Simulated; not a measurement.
Reactions of BFH₃In (`[BH2][InH][F]`).

Computed with an electronic-structure code on PBE0-D4/def2-TZVP structures; ΔE is electronic, products minus reactants. CBS: MP2 limit from def2 TZ/QZ plus the TZ coupled-cluster correction, frozen cores. This one scheme is used for every species. Elements past krypton have def2 core potentials. For Br, I, In, Se outer-core shells are correlated without core-valence functions, which leaves a few kJ/mol of doubt a bond. Scalar relativity is left out up to krypton. Each species was taken in one conformer, which may not be the lowest. Close contacts that the SMILES don't draw, and that count in the energies: Zn···N 2.18 Å in `NB([SiH3])[O][ZnH]`; Br···B 2.28 Å in `BC(F)Br`.

Problem. Order these by ΔE at CCSD(T)/CBS, lowest first. (Estimate.)
A. `[BH2][InH][F]` + `NB([SiH3])[O][ZnH]` → `[BH2][InH][O][ZnH]` + `NB(F)[SiH3]`
B. `[BH2][InH][F]` + `FC(Br)I` → `[F][InH][I]` + `BC(F)Br`
C. `[BH2][InH][F]` + `ClCI` → `[F][InH][CH2]I` + `BCl`
D. `[BH2][InH][F]` + fluoromethane → `[BH2][InH][CH2]F` + H–F
E. `[BH2][InH][F]` + H₂ → `[F][InH2]` + BH₃
F. `[BH2][InH][F]` + `N=C(O)[SiH2][SeH]` → `[F][InH][SeH]` + `B[SiH2]C(=N)O`
G. `[BH2][InH][F]` + `ClCCI` → `BCCCl` + `[F][InH][I]`
H. `[BH2][InH][F]` + `C=C(N)O` → `BOC(=C)N` + `[F][InH2]`

Solution. B (-239.7 kJ/mol), G (-192.7 kJ/mol), C (-175.6 kJ/mol), H (-131.4 kJ/mol), F (-36.9 kJ/mol), E (-18.9 kJ/mol), A (-6.9 kJ/mol), D (+116.6 kJ/mol).

Largest T1 diagnostic: 0.018, for `[BH2][InH][O][ZnH]`.

Wall-clock times of runs on species here: PBE0-D4/def2-TZVP vibrational analysis (18 runs), 0.15 s to 3.6 min each. They ran on 2 to 4 threads of various AMD EPYC, Arm Neoverse and Intel Xeon processors (where recorded), plus one NVIDIA H100 GPU for one of the runs. Some shared hosts and GPUs; development build.
